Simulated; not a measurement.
```yaml
crystal:
  periodic: [false, false, false]
  atoms:
    - {symbol: In, position_ang: [0.933300, 0.720766, 1.434874]}
    - {symbol: Cl, position_ang: [1.896136, 2.813367, 0.924084]}
    - {symbol: Cl, position_ang: [1.326222, -0.292600, 3.526930]}
    - {symbol: O, position_ang: [1.054533, -0.674546, -0.193577]}
    - {symbol: C, position_ang: [2.066695, -1.696441, -0.357602]}
    - {symbol: C, position_ang: [2.125276, -2.079824, -1.831662]}
    - {symbol: C, position_ang: [3.389042, -1.160074, 0.178425]}
    - {symbol: In, position_ang: [-1.010050, -0.923082, -0.740646]}
    - {symbol: Cl, position_ang: [-1.736388, -3.066901, -0.083462]}
    - {symbol: Cl, position_ang: [-1.586008, -0.029823, -2.848459]}
    - {symbol: O, position_ang: [-1.124696, 0.533945, 0.837727]}
    - {symbol: C, position_ang: [-2.172752, 1.531130, 0.936158]}
    - {symbol: C, position_ang: [-1.882935, 2.718329, 0.023373]}
    - {symbol: C, position_ang: [-3.502347, 0.850308, 0.631880]}
    - {symbol: H, position_ang: [1.765663, -2.587004, 0.241677]}
    - {symbol: H, position_ang: [2.871849, -2.881336, -2.000099]}
    - {symbol: H, position_ang: [1.145614, -2.467793, -2.183284]}
    - {symbol: H, position_ang: [2.396467, -1.202948, -2.453492]}
    - {symbol: H, position_ang: [4.197809, -1.906870, 0.050852]}
    - {symbol: H, position_ang: [3.316631, -0.946744, 1.266514]}
    - {symbol: H, position_ang: [3.682467, -0.233343, -0.356624]}
    - {symbol: H, position_ang: [-2.175950, 1.865610, 1.998892]}
    - {symbol: H, position_ang: [-2.665796, 3.495670, 0.134632]}
    - {symbol: H, position_ang: [-0.904915, 3.180270, 0.265515]}
    - {symbol: H, position_ang: [-1.863903, 2.394969, -1.038014]}
    - {symbol: H, position_ang: [-3.656283, -0.031976, 1.283865]}
    - {symbol: H, position_ang: [-4.348724, 1.549278, 0.784595]}
    - {symbol: H, position_ang: [-3.536946, 0.527661, -0.433052]}
basis:
  gaussian: {orbitals: STO-3G}
hamiltonian: {xc: {name: HSE06}, dispersion: d3bjatm}
scf: {omitted_lower_state_checks: [starts]}
output: {forces: true}
```

```sh
$ dft run in.yaml --threads 2 --pin off --events-out ev --progress --plain --max-ram 32768MiB --backend cuda --devices 0, --max-vram 18GiB
```

Output, abridged:

```
Functional definition: HSE06
1925 factors; integrals over basis functions are off by at most 7.5e-5 eV
191 factors; integrals over basis functions are off by at most 1.9e-7 eV
mean field evaluation 1: about -369312.2554 eV, gradient 3.0e1 eV
mean field evaluation 2: about -369313.8861 eV, gradient 2.6e1 eV
mean field evaluation 4: about -369316.6885 eV, gradient 8.9e-1 eV
mean field evaluation 8: about -369316.5864 eV, gradient 2.4e-2 eV
mean field -369316.58635561 eV, -13572.1342167956 hartree, gradient 1.3e-5 eV, S^2 0.000000; 0 other end points of the search recorded, 0 dependent functions left out
reference -369316.58639889 eV, -13572.1342183860 hartree; 116, 116 occupied and 28, 28 virtual orbitals, 1925 factors
Total energy: -369317.47331269 eV, -13572.1668118668 hartree
Atom 0 at     0.933300     0.720766     1.434874 Å, force    -0.679243    -0.568769    -0.793033 eV/Å
Atom 1 at     1.896136     2.813367     0.924084 Å, force    -0.680560    -1.329552     0.261473 eV/Å
Atom 2 at     1.326222    -0.292600     3.526930 Å, force    -0.280055     0.594033    -1.346635 eV/Å
Atom 3 at     1.054533    -0.674546    -0.193577 Å, force    -2.398363     1.656807     0.938974 eV/Å
Atom 4 at     2.066695    -1.696441    -0.357602 Å, force    -0.705460    -0.387402     0.718468 eV/Å
Atom 5 at     2.125276    -2.079824    -1.831662 Å, force     0.165663    -0.413267    -1.367593 eV/Å
Atom 6 at     3.389042    -1.160074     0.178425 Å, force     1.275353     0.366915     0.388774 eV/Å
Atom 7 at    -1.010050    -0.923082    -0.740646 Å, force     0.721862     0.575473     0.739128 eV/Å
Atom 8 at    -1.736388    -3.066901    -0.083462 Å, force     0.488015     1.370311    -0.373156 eV/Å
Atom 9 at    -1.586008    -0.029823    -2.848459 Å, force     0.399538    -0.502404     1.380582 eV/Å
Atom 10 at    -1.124696     0.533945     0.837727 Å, force     2.342588    -1.714428    -0.869083 eV/Å
Atom 11 at    -2.172752     1.531130     0.936158 Å, force     0.497475    -0.127336     0.964380 eV/Å
Atom 12 at    -1.882935     2.718329     0.023373 Å, force     0.098325     1.124478    -0.902304 eV/Å
Atom 13 at    -3.502347     0.850308     0.631880 Å, force    -1.252985    -0.423195    -0.473597 eV/Å
Atom 14 at     1.765663    -2.587004     0.241677 Å, force     0.158968    -0.110808    -0.050514 eV/Å
Atom 15 at     2.871849    -2.881336    -2.000099 Å, force    -0.244851     0.339071     0.095663 eV/Å
Atom 16 at     1.145614    -2.467793    -2.183284 Å, force     0.326342     0.169764     0.191119 eV/Å
Atom 17 at     2.396467    -1.202948    -2.453492 Å, force    -0.079166    -0.354145     0.240458 eV/Å
Atom 18 at     4.197809    -1.906870     0.050852 Å, force    -0.323729     0.266019    -0.005724 eV/Å
Atom 19 at     3.316631    -0.946744     1.266514 Å, force    -0.032560    -0.048174    -0.399606 eV/Å
Atom 20 at     3.682467    -0.233343    -0.356624 Å, force    -0.110126    -0.368918     0.215249 eV/Å
Atom 21 at    -2.175950     1.865610     1.998892 Å, force    -0.125290     0.123830    -0.104206 eV/Å
Atom 22 at    -2.665796     3.495670     0.134632 Å, force     0.308352    -0.350612    -0.029944 eV/Å
Atom 23 at    -0.904915     3.180270     0.265515 Å, force    -0.308831    -0.185457    -0.043292 eV/Å
Atom 24 at    -1.863903     2.394969    -1.038014 Å, force    -0.025270     0.125099     0.398062 eV/Å
Atom 25 at    -3.656283    -0.031976     1.283865 Å, force     0.082107     0.316821    -0.215649 eV/Å
Atom 26 at    -4.348724     1.549278     0.784595 Å, force     0.347598    -0.238818    -0.005459 eV/Å
Atom 27 at    -3.536946     0.527661    -0.433052 Å, force     0.034300     0.094663     0.447467 eV/Å
Dipole moment:     0.005661     0.083629    -0.116167 e Å
Checks for a lower state left out: starts
```

Hardware: 2 threads of AMD EPYC 7R13 on a shared host and a share (18 GiB) of an NVIDIA H100 80GB HBM3. Wall time 8 s, peak host memory 1.2 GiB.

HSE06 is defined as in plane-wave codes, on full-range PBE exchange.
